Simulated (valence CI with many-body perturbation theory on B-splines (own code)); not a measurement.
Questions on Og XXXVIII

Calculated by configuration interaction combined with many-body perturbation theory (CI+MBPT): three valence electrons over a frozen Dirac-Fock core [Xe] 4f14 5d10, radial functions for each j: 7 s, 7 p, 7 d, 7 f, 4 g, 2 h, with the one-electron correlation potential Σ1, the two-electron term Σ2, the three-electron term Σ3, Breit, model QED; selected CI, second order for the rest, scaled by the run's own slope (own B-spline code, finite nucleus).

The last digits are not significant, and no measured levels were compared; by estimate large intervals hold to a few tenths of a per cent, small ones and those within an open d or f shell to about a per cent. Excitations out of the core, of the other parity, are not computed and may begin above about 184 eV (a cautious bound); beyond it only levels of the ground parity were kept, without lifetimes. The start configuration was taken from a lighter ion of the sequence.

Levels are named by their leading jj configuration (3d3/2^4 stands for four electrons in 3d with j = 3/2), which in mixed levels can hold well under half, so a name can repeat and another be missing.

Rates and lifetimes use the calculated energies. Strong lines usually hold to 10 to 20 %, long lifetimes can be off by a factor of two.

Problem. What is the ground level?

Solution. (5f5/2^3) J=9/2, composition 58 % 5f³ ⁴I° + 34 % 5f³ ²H° + 6 % 5f³ ²G°, g = 0.819.

Problem. Name the longest-lived excited levels whose lifetime is computed, and their main decay.

Solution. (5f5/2^3) J=5/2 at 6.35 eV lives 213 ms, mostly by M1 to (5f5/2^3) J=3/2; (5f5/2^2 5f7/2) J=15/2 at 17.36 eV lives 38.1 ms, mostly by M1 to (5f5/2^2 5f7/2) J=13/2; (5f5/2^2 5f7/2) J=13/2 at 15.47 eV lives 3.08 ms, mostly by M1 to (5f5/2^2 5f7/2) J=11/2. The lifetime of (5f5/2^3) J=3/2 is too uncertain to give, and may be longer.

Problem. How well does LS coupling describe the low levels?

Solution. Among the lowest 20 levels the leading LS term, summed over configurations, holds 50 % on average. For single configurations the figures are 50 % in LS and 97 % in jj coupling. Terms mix most in the J = 9/2 level at 13.92 eV, where the leading one holds 35 %.

Problem. What is the ionisation energy?

Solution. 1183.4 eV.

Problem. Where does the other parity begin?

Solution. At (5f5/2^2 6s) J=7/2, 30.50 eV.

Timing: the run behind this took 1.9 min on one thread of Intel Xeon at 2.3 GHz. The host was shared with other jobs.
